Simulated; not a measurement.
Th14+, configuration [Kr] 4d10 4f14 5s2 5p(1/2: 2, 3/2: 3) 5d(3/2: 4, 5/2: 5) (not the ground configuration).

All-electron calculation, Dirac Kohn-Sham, BLYP, spin-unpolarised, spherical densities, finite nucleus; Fermi nuclear charge, rms radius 5.7848 fm. Program: a radial shooting solver on a logarithmic mesh with Libxc functionals.

Energy parts (eV):
part                       energy
total                  -720113.77
kinetic                 871050.65
electron-nucleus      -1830454.87
Hartree                 251595.49
exchange-correlation    -12305.04

Orbitals (lengths in bohr, moments of r in powers of bohr):
orbital  occ.  eigenvalue (eV)      <r^2>      <r>
1s1/2       2        -109912.8  0.0002787  0.01411
2s1/2       2        -20553.09   0.004120  0.05847
2p1/2       2        -19832.64   0.002848  0.04745
2p3/2       4        -16398.63   0.004016  0.05741
3s1/2       2        -5323.991    0.02663   0.1521
3p1/2       2        -4992.419    0.02396   0.1430
3p3/2       4        -4205.728    0.03011   0.1609
3d3/2       4        -3669.232    0.02266   0.1390
3d5/2       6        -3507.705    0.02430   0.1443
4s1/2       2        -1509.476     0.1241   0.3313
4p1/2       2        -1360.283     0.1240   0.3299
4p3/2       4        -1157.011     0.1520   0.3658
4d3/2       4        -916.1561     0.1522   0.3634
4d5/2       6        -878.4661     0.1612   0.3743
4f5/2       6        -562.5049     0.1567   0.3655
4f7/2       8        -552.8471     0.1612   0.3709
5s1/2       2        -502.8193     0.5281   0.6879
5p1/2       2        -444.8388     0.5711   0.7140
5p3/2       3        -395.5507     0.6882   0.7844
5d3/2       4        -308.0314     0.8337   0.8603
5d5/2       5        -300.1161     0.8754   0.8819

The highest occupied level is 5d5/2 at -300.12 eV. The density falls to 0.001 e/bohr^3 at r = 2.06 bohr. Summed over all electrons, <r^2> = 17.37 bohr^2, which gives a Langevin (diamagnetic) susceptibility term of -13.8 x 10^-6 cm^3/mol. The electron density at the nucleus is 5.217e+06 e/bohr^3.

Time and hardware: the run behind this took 0.23 s on one thread (processor not recorded).
